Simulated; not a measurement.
Input (RPA@PBE/cc-pVTZ):

Input:
```yaml
crystal:
  periodic: [false, false, false]
  atoms:
    - {symbol: C, position_ang: [2.66238299, -0.13886979, -0.76718783]}
    - {symbol: C, position_ang: [1.21319618, 0.17449840, -0.80184822]}
    - {symbol: C, position_ang: [0.46791695, -0.27951589, 0.48565997]}
    - {symbol: C, position_ang: [-0.99851463, 0.06191026, 0.47425850]}
    - {symbol: C, position_ang: [-1.50484313, 0.97520201, 1.29910243]}
    - {symbol: C, position_ang: [-1.85432949, -0.67560632, -0.51640076]}
    - {symbol: H, position_ang: [3.37803274, 0.57184219, -0.37698489]}
    - {symbol: H, position_ang: [3.01761325, -1.13622640, -0.99071617]}
    - {symbol: H, position_ang: [0.74638322, -0.31336378, -1.66230469]}
    - {symbol: H, position_ang: [1.05561110, 1.24997552, -0.91757774]}
    - {symbol: H, position_ang: [0.59382810, -1.36220915, 0.59057988]}
    - {symbol: H, position_ang: [0.94768242, 0.18365487, 1.34930175]}
    - {symbol: H, position_ang: [-2.55826557, 1.22730333, 1.29026623]}
    - {symbol: H, position_ang: [-0.88177105, 1.49910702, 2.01370529]}
    - {symbol: H, position_ang: [-2.90390804, -0.39919113, -0.42115180]}
    - {symbol: H, position_ang: [-1.76744962, -1.75690005, -0.37287954]}
    - {symbol: H, position_ang: [-1.54260971, -0.46970427, -1.54374299]}
basis:
  gaussian:
    orbitals: cc-pVTZ
hamiltonian:
  xc: pbe
magnetization: {spin_polarized: true, initial_magnetization: 1}
correlation: {method: rpa, electrons: outside_noble_gas}
```

End of the output:

```
integrals: 1.18 GiB planned
1880 factors; integrals over basis functions are off by at most 1.4e-3 eV
0.44 GiB of the device are held for the grids
1.90 GiB of device memory are held for the factors and their scratch space
mean field: 2.57 GiB planned
mean field evaluation 1: about -6373.5942 eV, gradient 6.2e1 eV
mean field evaluation 2: about -6373.5749 eV, gradient 6.2e1 eV
mean field evaluation 4: about -6391.0478 eV, gradient 1.7e1 eV
mean field evaluation 8: about -6392.5149 eV, gradient 1.5e-1 eV
mean field evaluation 16: about -6392.5132 eV, gradient 3.3e-4 eV
mean field -6392.51319042 eV, -234.9205267467 hartree, gradient 1.9e-6 eV, S^2 0.753645; 0 other end points of the search recorded, 0 dependent functions left out
6 core orbitals not correlated
reference -6355.83890636 eV, -233.5727716664 hartree; 18, 17 occupied and 310, 311 virtual orbitals, 1880 factors
Total energy: -6401.81083822 eV, -235.2622090012 hartree
```
